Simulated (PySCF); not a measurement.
The PySCF input:
```python
from pyscf import gto, scf, cc

mol = gto.Mole()
mol.atom = '''
    C     1.822494    0.427937   -0.096667
    C     0.554327   -0.407377    0.014113
    N    -0.595356    0.397684   -0.060654
    C    -1.832860   -0.248655    0.111885
    H     2.701996   -0.210383   -0.061831
    H     1.819861    0.981001   -1.031520
    H     1.868455    1.141595    0.721125
    H     0.536184   -1.165969   -0.792569
    H     0.564161   -0.994438    0.952956
    H    -2.371269    0.242331    0.931371
    H    -1.771973   -1.328235    0.312701
    H    -2.443683   -0.081121   -0.783638
'''
mol.basis = 'sto-3g'
mol.charge = 0
mol.spin = 1
mol.verbose = 4
mol.build()

mf = scf.UHF(mol)
mf.kernel()

mycc = cc.CCSD(mf, frozen=4)
mycc.kernel()
et = mycc.ccsd_t()
print('E(CCSD(T)) = %.10f' % (mycc.e_tot + et))
```

Question: Estimate the nuclear repulsion energy that CCSD(T)/STO-3G run with PySCF returns for this input.

Answer: 125.3057 Eh

Question: Estimate the number of basis functions that CCSD(T)/STO-3G returns for this input.

Answer: 28

Question: Predict the MP2 correlation energy from CCSD(T)/STO-3G.

Answer: -0.1803 Eh

Question: Give the coupled-cluster correlation energy (without the perturbative part) at the level CCSD(T)/STO-3G.

Answer: -0.2438 Eh

Question: What SCF-reference <S^2> does CCSD(T)/STO-3G give?

Answer: 0.759

These values belong to the state on which the SCF converged, which isn't shown to be the lowest.
